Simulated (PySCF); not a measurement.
CH2NO, charge -1, singlet, at a GFN2-xTB geometry (a state made from the parent by changing its charge). 6-31G** has no diffuse functions, which an anion needs, so the orbital energies and the gap are those of this small basis and not converged values.

The PySCF input:
```python
from pyscf import gto, scf, dft

mol = gto.Mole()
mol.atom = '''
    N     0.894618   -0.770007   -0.053852
    C    -0.274141   -0.220657    0.049682
    O    -0.643587    0.970864    0.008445
    H     1.606458   -0.039875   -0.194280
    H    -1.075245   -1.013047    0.205591
'''
mol.basis = '6-31g**'
mol.charge = -1
mol.spin = 0
mol.verbose = 4
mol.build()

mf = dft.RKS(mol)
mf.xc = 'm062x'
mf.kernel()
mf.analyze()
```

Q: Estimate the total energy that PySCF with M062X/6-31G** returns for this input.

A: -169.2089 Eh

Q: What HOMO-LUMO gap does M062X/6-31G** give?

A: 10.78 eV

Q: Predict the HOMO energy from M062X/6-31G**.

A: -0.89 eV

Q: Predict the nuclear repulsion energy from M062X/6-31G**.

A: 64.1337 Eh

Q: What is the computed number of basis functions (M062X/6-31G**)?

A: 52
